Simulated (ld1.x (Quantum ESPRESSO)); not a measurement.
# Varying the TM potential for americium

Base potential:

```json
{"Element": "Am", "Generator": "ld1.x (Quantum ESPRESSO) 7.5", "Type": "norm-conserving Troullier–Martins (Kleinman–Bylander form)", "Functional": "PBEsol", "Relativity": "scalar-relativistic", "Frozen core": "[Xe] 4f14 5d10", "Valence charge": "17", "Reference configuration": "5f6.5 6s2 6p6 6d0.5 7s2 7p0", "Partial waves": "6p (bound): rc 2.15 bohr; 6d (bound): rc 2.90 bohr; 5f (bound): rc 1.70 bohr; 6s (bound): rc 1.75 bohr", "Local potential": "the s channel", "Core correction": "a·sin(br)/r model core, default radius (core density twice the valence density)"}
```

Occupied shells without a wave of their own: 7s. They enter only through the test configuration that unscreens the potential, and ld1.x also counts them in the model core charge.

All-electron outer shells of the reference configuration (PBEsol, scalar-relativistic, ld1.x):

| shell | level (eV) | outermost node (bohr) | outermost maximum (bohr) |
| --- | --- | --- | --- |
| 5p | -234.97 | 0.39 | 0.67 |
| 5d | -113.32 | 0.41 | 0.75 |
| 6s | -52.50 | 0.73 | 1.26 |
| 6p | -24.15 | 0.83 | 1.52 |
| 5f | -4.26 | 0.41 | 0.95 |
| 7s | -4.22 | 1.65 | 3.35 |
| 6d | -1.68 | 1.00 | 2.36 |
| 7p | -1.02 | 2.12 | 4.93 |

Cutoffs, loose and tight: the cutoffs (Ry, on a coarse ladder) from which the occupation-weighted sum of valence levels, in a spherical-Bessel basis at the reference potential, stays within 10 and 1 mRy of its value at 400 Ry. They do not see the model core or the augmentation charge, which bear on the density cutoff. Test errors are all-electron minus pseudo excitation energies from the reference, over the configurations 5f7 6s2 6p6 6d0 7s2 7p0; 5f7 6s2 6p6 6d0 7s1 7p0; 5f7 6s2 6p6 6d0 7s0 7p0; 5f8 6s2 6p6 6d0 7s0 7p0; 5f6 6s2 6p6 6d0 7s2 7p0; 5f6 6s2 6p6 6d0 7s0 7p0; 5f7 6s2 6p6 6d0 7s0 7p1. A dash means not determined; rows that change the core or the reference have their own tests.

With those shells counted twice in exchange and correlation these files are broken, and their errors move erratically; no question is asked of them.

| change | outcome | cutoff, loose | cutoff, tight | bound ghosts | largest test error (meV) |
| --- | --- | --- | --- | --- | --- |
| base | generated, misses its reference levels by 0.26 eV | 100 Ry | 120 Ry | none | -2156 |
| wave 6d (bound): rc 2.90 bohr becomes 6d (bound): rc 1.88 bohr | generated, misses its reference levels by 0.26 eV | 100 Ry | 120 Ry | none | -2155 |
| wave 6d (bound): rc 2.90 bohr becomes 6d (bound): rc 2.12 bohr | generated, misses its reference levels by 0.26 eV | 100 Ry | 120 Ry | none | -2154 |
| wave 6d (bound): rc 2.90 bohr becomes 6d (bound): rc 2.42 bohr | generated, misses its reference levels by 0.26 eV | 100 Ry | 120 Ry | none | -2154 |
| wave 6d (bound): rc 2.90 bohr becomes 6d (bound): rc 2.68 bohr | generated, misses its reference levels by 0.26 eV | 100 Ry | 120 Ry | none | -2155 |
| wave 6d (bound): rc 2.90 bohr becomes 6d (bound): rc 2.92 bohr | generated, misses its reference levels by 0.26 eV | 100 Ry | 120 Ry | none | -2156 |
| wave 6d (bound): rc 2.90 bohr becomes 6d (bound): rc 3.32 bohr | generated, misses its reference levels by 0.26 eV | 100 Ry | 120 Ry | none | -2156 |
| wave 6d (bound): rc 2.90 bohr becomes 6d (bound): rc 3.56 bohr | generated, misses its reference levels by 0.26 eV | 100 Ry | 120 Ry | none | -2154 |
| wave 6d (bound): rc 2.90 bohr becomes 6d (bound): rc 3.76 bohr | generated, misses its reference levels by 0.26 eV | 100 Ry | 120 Ry | none | -2151 |
| wave 6d (bound): rc 2.90 bohr becomes 6d (bound): rc 4.02 bohr | generated, misses its reference levels by 0.26 eV | 100 Ry | 120 Ry | none | -2141 |
| wave 6d (bound): rc 2.90 bohr becomes 6d (bound): rc 4.32 bohr | generated, misses its reference levels by 0.26 eV | 100 Ry | 120 Ry | none | -2124 |

Reading the sweep of the d radius (base included, trends over the rows without a ghost): The loose cutoff stays near 100 Ry. The median size of the test errors (rows with all tests solved) stays near 845.6 meV.

Time and hardware: 11 timed runs behind this took 2.9 to 4.4 s of wall time each (median 3 s), on one thread (processor not recorded).
